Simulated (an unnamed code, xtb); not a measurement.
# Relative energy of two structures of CH11BSi3

Structure a: a singlet given by its coordinates. Structure b: `B[Si@@H]([SiH3])[SiH2]C`, a singlet. Both are isolated molecules in the gas phase, relaxed with PBE-D3(BJ)/def2-SVP; the shapes shown needn't be the lowest conformers.

a (Å):

```yaml
atoms:
  - { symbol: C, position_ang: [-2.5417, 0.7242, 1.1597] }
  - { symbol: B, position_ang: [-2.4979, -1.3918, -1.4704] }
  - { symbol: Si, position_ang: [-2.6693, 0.3243, -0.6787] }
  - { symbol: Si, position_ang: [-0.4208, -0.5580, -1.6190] }
  - { symbol: Si, position_ang: [0.8297, 0.7938, -0.1329] }
  - { symbol: H, position_ang: [-2.3865, -2.3425, -0.7181] }
  - { symbol: H, position_ang: [-2.6624, -1.5401, -2.6681] }
  - { symbol: H, position_ang: [-2.6561, 1.5974, -1.4905] }
  - { symbol: H, position_ang: [-2.2837, -0.1827, 1.7404] }
  - { symbol: H, position_ang: [-1.8065, 1.5245, 1.3759] }
  - { symbol: H, position_ang: [-3.5349, 1.0815, 1.5070] }
  - { symbol: H, position_ang: [0.2438, -1.9040, -1.5095] }
  - { symbol: H, position_ang: [-0.2180, 0.0133, -2.9951] }
  - { symbol: H, position_ang: [0.3426, 2.2195, -0.1261] }
  - { symbol: H, position_ang: [2.2812, 0.7904, -0.5377] }
  - { symbol: H, position_ang: [0.7243, 0.2557, 1.2702] }
```

Close contacts (Å): C1–Si3 1.89, B2–Si3 1.90, B2–Si4 2.24, Si3–Si4 2.59, Si4–Si5 2.37, C1–H9 1.11, C1–H10 1.11, C1–H11 1.11, B2–H6 1.22, B2–H7 1.22, Si3–H8 1.51, Si4–H12 1.51, Si4–H13 1.50, Si5–H14 1.51, Si5–H15 1.51, Si5–H16 1.51.

b (Å):

```xyz
16

C     1.3094    0.3383   -0.7371
B    -3.7704    0.3208   -1.4790
Si   -2.1619    0.7765   -0.4029
Si   -2.0271   -0.5233    1.5594
Si   -0.3076    0.0060   -1.6688
H    -4.4748    1.1595   -2.0070
H    -4.0320   -0.8536   -1.6636
H    -1.9451    2.2345   -0.0752
H    -2.1096   -1.9792    1.1843
H    -0.7136   -0.2837    2.2590
H    -3.1371   -0.2100    2.5275
H    -0.2823    0.6829   -3.0159
H    -0.4968   -1.4717   -1.8985
H     1.3084   -0.1728    0.2462
H     2.1760   -0.0298   -1.3229
H     1.4413    1.4247   -0.5622
```

Which of the two would you expect CCSD(T)/def2-SVP + ΔMP2/def2-TZVPP electronic energies to favour?

Structure b; the calculation gives E(b) − E(a) = −17.2 kJ/mol.

Level by level:

```tsv
level	geometry	E(b) − E(a) (kJ/mol)	departure from the last row (kJ/mol)	job, with rough time for the two
PBE-D3(BJ)/def2-SVP	PBE-D3(BJ)/def2-SVP	+3.5	+20.7	optimisation, 2.6 min
HF/def2-SVP	PBE-D3(BJ)/def2-SVP	−84.6	−67.4	part of the CCSD(T) run
MP2/def2-SVP	PBE-D3(BJ)/def2-SVP	−19.4	−2.2	part of the CCSD(T) run
CCSD(T)/def2-SVP	PBE-D3(BJ)/def2-SVP	−25.7	−8.5	single point
CCSD(T)/def2-SVP + ΔMP2/def2-TZVPP	PBE-D3(BJ)/def2-SVP	−17.2		single point, 80 s
```

PBE-D3(BJ)/def2-SVP puts the two in the other order. The largest departure from CCSD(T)/def2-SVP + ΔMP2/def2-TZVPP is that of HF/def2-SVP, 67.4 kJ/mol. Levels run at GFN2-xTB geometries aren't shown. The last row adds to CCSD(T) the change of the MP2 difference between the two basis sets, here +8.5 kJ/mol.

With thermal terms from frequencies at re-optimised GFN2-xTB minima (ideal gas, soft modes damped towards free rotors, one conformer each, 298.15 K, 1 atm): the zero-point term adds −0.4 kJ/mol; ΔH is −16.0 and ΔG −19.2 kJ/mol.

The correlated steps freeze 17 core orbitals. Mirror images aren't counted in ΔG. Programs: unnamed code, xtb 6.7.1; the last row on 2 threads of Intel(R) Xeon(R) Platinum 8259CL CPU @ 2.50GHz (Skylake/Cascade Lake) on a shared host.

Wall times with 16 atoms in the input: unnamed code (10 runs), 0.48 to 94 s each. They ran on 2 threads of Intel Xeon Platinum 8259CL (Skylake/Cascade Lake). The times give a sense of scale. The machines were shared, so the times are rough. The unnamed code was a development build.
